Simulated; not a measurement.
The tellurium ion Te2+, configuration [Kr] 4d10 5s2 5p1.75 6s0.25 (fractional occupations, a model configuration). Calculated with a radial shooting solver on a logarithmic mesh with Libxc functionals: scalar-relativistic Kohn-Sham, HCTH/407, spin-polarised, spherical densities, point nucleus; open shells are filled with parallel spins first (spin-orbit coupling, left out, can overturn this in heavy ions).

Normalised radial functions P(r) = r R(r), r in bohr:

r           4d up    5s up
0.002823   0.0001   0.0542
0.003827   0.0001   0.0678
0.005186   0.0003   0.0829
0.007029   0.0006   0.0981
0.009526   0.0015   0.1108
0.01291    0.0034   0.1162
0.01764    0.0078   0.1071
0.0239     0.0173   0.0759
0.03239    0.0368   0.0166
0.0439     0.0750  -0.0669
0.0595     0.1439  -0.1514
0.08064    0.2545  -0.1890
0.1093     0.4032  -0.1247
0.1493     0.5520   0.0566
0.2023     0.5948   0.2433
0.2742     0.4130   0.2513
0.3717    -0.0410  -0.0125
0.5037    -0.6277  -0.3516
0.6826    -1.0492  -0.3849
0.9326    -1.0712   0.0437
1.264     -0.7643   0.5873
1.713     -0.3936   0.8372
2.322     -0.1406   0.6782
3.146     -0.0309   0.3314
4.264     -0.0035   0.0916
5.825     -0.0002   0.0121
7.895     0.0000   0.0007
10.7      0.0000   0.0000
14.5      0.0000   0.0000

4d up: eigenvalue -63.276 eV, 1 radial node at r = 0.363 bohr, <r> = 0.965 bohr, 90 % of the charge inside 1.48 bohr. 5s up: eigenvalue -34.642 eV, 4 radial nodes at r = 0.0346, 0.137, 0.368, 0.911 bohr, <r> = 1.96 bohr, 90 % of the charge inside 2.82 bohr.

Run time: the calculation behind this needed 0.42 s of wall time on one thread (processor not recorded).
